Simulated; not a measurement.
`Fc1cc(-c2sc(C(F)(F)F)cc2F)sc1-c1cc(F)c(-c2cc(F)c(C(F)(F)F)s2)s1` with charge +1. Total charge 1; doublet. Geometry PBE-D4/def2-SVP, that of the neutral singlet; atoms count from 1.

```csv
atom,x (Å),y (Å),z (Å)
F1,3.571,-1.315,-0.618
C2,2.670,-0.391,-0.976
C3,2.948,0.596,-1.944
C4,1.863,1.447,-2.152
C5,1.770,2.566,-3.052
S6,3.099,3.026,-4.092
C7,2.187,4.341,-4.773
C8,2.817,5.262,-5.774
F9,3.673,6.136,-5.192
F10,3.527,4.576,-6.700
F11,1.871,5.985,-6.413
C12,0.915,4.436,-4.241
C13,0.693,3.428,-3.273
F14,-0.465,3.294,-2.612
S15,0.506,0.998,-1.130
C16,1.389,-0.334,-0.416
C17,0.822,-1.190,0.590
C18,1.410,-2.282,1.231
C19,0.536,-2.872,2.168
F20,0.891,-3.938,2.900
C21,-0.724,-2.278,2.280
C22,-1.817,-2.654,3.138
C23,-1.844,-3.656,4.110
C24,-3.106,-3.732,4.747
F25,-3.363,-4.608,5.720
C26,-4.046,-2.823,4.282
C27,-5.437,-2.603,4.779
F28,-5.463,-1.965,5.975
F29,-6.141,-1.842,3.904
F30,-6.096,-3.772,4.944
S31,-3.361,-1.835,3.027
S32,-0.811,-0.922,1.175
H33,3.911,0.674,-2.466
H34,0.173,5.191,-4.532
H35,2.426,-2.640,1.032
H36,-0.995,-4.304,4.354
```

Single mean-field runs in def2-TZVP are fitted with def2-universal-jkfit.

(1) Estimate the Mulliken populations of the heavy atoms from the PBE0/def2-TZVP orbitals of the program.

(2) Where does the spin sit?

(3) And the Mayer bond orders between heavy atoms (over 0.3)?

## Answers

(1) 
```tsv
atom	charge (e)	spin (α − β)
F1	-0.15	0.01
C2	0.31	0.09
C3	-0.22	-0.02
C4	0.20	0.16
C5	-0.13	-0.02
S6	0.11	-0.01
C7	-0.02	0.12
C8	0.42	0.00
F9	-0.13	0.00
F10	-0.14	0.00
F11	-0.14	0.00
C12	-0.17	-0.04
C13	0.27	0.09
F14	-0.16	0.01
S15	0.08	-0.04
C16	-0.03	0.09
C17	0.15	0.08
C18	-0.29	0.07
C19	0.34	0.01
F20	-0.15	0.00
C21	0.07	0.21
C22	0.05	-0.02
C23	-0.30	0.11
C24	0.29	-0.05
F25	-0.13	0.00
C26	-0.08	0.19
C27	0.42	-0.01
F28	-0.13	0.01
F29	-0.15	0.00
F30	-0.13	0.00
S31	0.11	0.01
S32	0.07	-0.03
```
Mulliken values depend strongly on the basis.

(2) Summed by element: F 0.04, C 1.04, S -0.07, H -0.01, of 1 unpaired in all. Largest on single atoms: C21 0.21, C26 0.19, C4 0.16.

(3) F1–C2 1.07 (1.34 Å); C2–C3 1.46 (1.41 Å); C2–C16 1.27 (1.40 Å); C3–C4 1.30 (1.39 Å); C4–C5 1.06 (1.44 Å); C4–S15 1.25 (1.76 Å); C5–S6 1.24 (1.75 Å); C5–C13 1.33 (1.40 Å); S6–C7 1.28 (1.74 Å); C7–C8 1.00 (1.50 Å); C7–C12 1.48 (1.38 Å); C8–F9 1.17 (1.36 Å); C8–F10 1.15 (1.35 Å); C8–F11 1.16 (1.35 Å); C12–C13 1.34 (1.42 Å); C13–F14 1.07 (1.34 Å); S15–C16 1.21 (1.75 Å); C16–C17 1.11 (1.44 Å); C17–C18 1.32 (1.40 Å); C17–S32 1.23 (1.75 Å); C18–C19 1.42 (1.41 Å); C19–F20 1.08 (1.34 Å); C19–C21 1.29 (1.40 Å); C21–C22 1.05 (1.44 Å); C21–S32 1.22 (1.75 Å); C22–C23 1.37 (1.40 Å); C22–S31 1.25 (1.75 Å); C23–C24 1.34 (1.42 Å); C24–F25 1.16 (1.33 Å); C24–C26 1.42 (1.39 Å); C26–C27 1.00 (1.49 Å); C26–S31 1.24 (1.74 Å); C27–F28 1.17 (1.36 Å); C27–F29 1.14 (1.36 Å); C27–F30 1.17 (1.35 Å).
